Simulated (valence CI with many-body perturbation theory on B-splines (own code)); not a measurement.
Results of a calculation; reference values are marked as such.
Rn⁸⁰⁺ in three bases

Method: valence CI with perturbative core correlation (CI+MBPT): four valence electrons over a frozen Dirac-Fock core [He], radial functions for each j: 9 s, 9 p, 8 d, 6 f, 3 g, 1 h, with the one-electron correlation potential Σ1 (screened to all orders), the two-electron term Σ2, the three-electron term Σ3, Breit, model QED; selected single and double excitations, second order for the rest, scaled by the run's own slope (own B-spline code, finite nucleus).

The last digits are not significant, and no measured levels were compared; by estimate large intervals hold to a few tenths of a per cent, small ones and those within an open d or f shell to about a per cent.

The reference run has the lowest level (2s^2 2p1/2^2) J=0 and an ionisation energy of 26315.2 eV. Its largest variational space holds 20000 state functions.

Levels are named by their leading jj configuration (3d3/2^4 stands for four electrons in 3d with j = 3/2), which in mixed levels can hold well under half, so a name can repeat and another be missing. Letters in brackets count levels of one name in rising energy.

Changed runs:
A. basis 6 s, 6 p, 5 d, 3 f, 1 g
B. basis 5 s, 5 p, 4 d, 2 f

Excitation energies of the reference run in eV, and shifts in cm⁻¹:

| Level | Reference | A | B |
| --- | --- | --- | --- |
| (2s^2 2p1/2 2p3/2) J=1 | 2870.1 | +286 | +19 |
| (2s^2 2p1/2 2p3/2) J=2 | 2887.7 | +485 | +468 |
| (2s 2p1/2^2 2p3/2) J=2 | 3261.1 | +205 | -317 |
| (2s 2p1/2^2 2p3/2) J=1 | 3369.4 | +250 | +41 |
| (2s^2 2p3/2^2) J=2 | 5796.0 | +555 | +251 |
| (2s^2 2p3/2^2) J=0 | 5874.7 | +429 | +324 |
| (2s 2p1/2 2p3/2^2) J=2 [a] | 6098.3 | +275 | -595 |
| (2s 2p1/2 2p3/2^2) J=3 | 6144.8 | +726 | +258 |
| (2s 2p1/2 2p3/2^2) J=0 | 6229.6 | +176 | -298 |
| (2s 2p1/2 2p3/2^2) J=1 [a] | 6257.2 | +536 | +114 |
| (2s 2p1/2 2p3/2^2) J=2 [b] | 6263.9 | +677 | +511 |
| (2s 2p1/2 2p3/2^2) J=1 [b] | 6270.0 | +495 | +164 |
| Ionisation energy (eV) | 26315.2 | +0.054 | -0.041 |

Time and hardware: 3 timed runs behind this needed 5.7 to 19 s of wall time each, on one thread of AMD EPYC 7R43 (Zen 3). The hosts were shared, so the times are rough.
